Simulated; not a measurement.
`CCOB(F)F` + `[OH][Ge]([OH])([SiH3])[Cl]` → `C[O][Ge]([OH])([SiH3])[Cl]` + `COB(F)F`  (substitution at a C–C bond)

Computed with an electronic-structure code on PBE0-D4/def2-TZVP structures; ΔE is electronic, products minus reactants. CCSD(T)/CBS adds triple-zeta CCSD(T) − MP2 to the extrapolated MP2 energy (def2 sets, frozen cores). Functionals use def2-TZVPP. For Ge outer-core shells are correlated without core-valence functions, which leaves a few kJ/mol of doubt a bond. Scalar relativity is left out up to krypton. One conformer a species, not always the lowest.

```csv
level,ΔE (kcal/mol),difference from CCSD(T)/CBS
PBE-D4,15.8,-0.9
r2SCAN-D4,16.3,-0.4
ωB97X-V,15.7,-1.0
ωB97M-V,16.4,-0.3
B2PLYP,15.9,-0.8
PBE,16.2,-0.5
r2SCAN,16.5,-0.2
HF/def2-TZVPP,15.0,-1.7
SCS-MP2/def2-TZVPP,16.1,-0.6
CCSD/def2-TZVPP,16.2,-0.5
CCSD(T)/def2-TZVPP,16.1,-0.6
MP2/def2-QZVPP,17.4,0.7
SCS-MP2/def2-QZVPP,16.4,-0.3
HF/CBS(def2),15.0,-1.7
MP2/CBS(def2),17.7,1.0
CCSD/CBS(def2),16.8,0.1
CCSD(T)/CBS,16.7,0
```

Largest T1 diagnostic among the species: 0.012.

In def2-TZVPP, CCSD(T) changes the Hartree–Fock value by +1.1 kcal/mol (the triples alone add −0.1 kcal/mol) and MP2 changes it by +2.1 kcal/mol.

CCSD(T)/CBS has its own doubt, a few kJ/mol and more with outer-core shells, so smaller differences from it don't rank the levels.

Wall-clock times of runs on species here: CCSD(T)/def2-TZVPP single point (4 runs), 17 s to 6.7 min each. They ran on 2 to 4 threads of various AMD EPYC and Arm Neoverse processors (where recorded), plus one NVIDIA H100 GPU for one of the runs. Some shared hosts and GPUs; development build.
